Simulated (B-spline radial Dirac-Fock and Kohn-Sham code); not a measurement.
# X-ray scattering factor of Cf⁷⁹⁺

System: the Cf⁷⁹⁺ ion, [Ar] 3d1.

Input of the calculation (task.json; shells as n, l, electrons):

```json
{"items": [{
  "Z": 98,
  "q": 79,
  "cfg": [[1, 0, 2], [2, 0, 2], [2, 1, 6], [3, 0, 2], [3, 1, 6], [3, 2, 1]],
  "A": 251,
  "rrms": 5.8435,
  "do": ["scatter"],
  "s": [0.0, 0.07, 0.09, 0.1, 0.12, 0.15, 0.18, 0.21, 0.25, 0.3, 0.36, 0.43, 0.52, 0.62, 0.73, 0.88, 1.05, 1.25, 1.49, 1.78, 2.13, 2.54, 3.03],
  "pz": [0, 0.1, 0.2, 0.3, 0.4, 0.5, 0.6, 0.8, 1.0, 1.2, 1.4, 1.6, 1.8, 2.0, 2.5, 3.0, 4.0, 5.0, 7.0, 10.0, 15.0, 20.0, 30.0, 40.0, 60.0, 100.0],
  "hv_scatter": [2000, 5000, 10000, 17479.3, 20000, 100000, 200000, 1000000]
}]}
```

Run with: `python xray_run.py task.json out`

Method: Dirac-Fock densities. Computed with a radial finite-basis atomic code. f₀ is the Fourier transform of the spherical electron density, S the Waller-Hartree incoherent function, and s = sin θ/λ.

| s (Å⁻¹) | f₀ | S |
| --- | --- | --- |
| 0 | 19.000 | 0.000 |
| 0.07 | 18.993 | 0.008 |
| 0.09 | 18.988 | 0.013 |
| 0.1 | 18.986 | 0.016 |
| 0.12 | 18.979 | 0.022 |
| 0.15 | 18.968 | 0.035 |
| 0.18 | 18.954 | 0.050 |
| 0.21 | 18.937 | 0.068 |
| 0.25 | 18.911 | 0.097 |
| 0.3 | 18.872 | 0.139 |
| 0.36 | 18.816 | 0.199 |
| 0.43 | 18.738 | 0.283 |
| 0.52 | 18.619 | 0.410 |
| 0.62 | 18.462 | 0.576 |
| 0.73 | 18.260 | 0.788 |
| 0.88 | 17.940 | 1.120 |
| 1.05 | 17.519 | 1.548 |
| 1.25 | 16.956 | 2.108 |
| 1.49 | 16.200 | 2.835 |
| 1.78 | 15.206 | 3.754 |
| 2.13 | 13.949 | 4.867 |
| 2.54 | 12.484 | 6.111 |
| 3.03 | 10.862 | 7.459 |

f₀ starts at the number of electrons, 19. The sum of ⟨r²⟩ over the electrons is 0.1942 bohr².
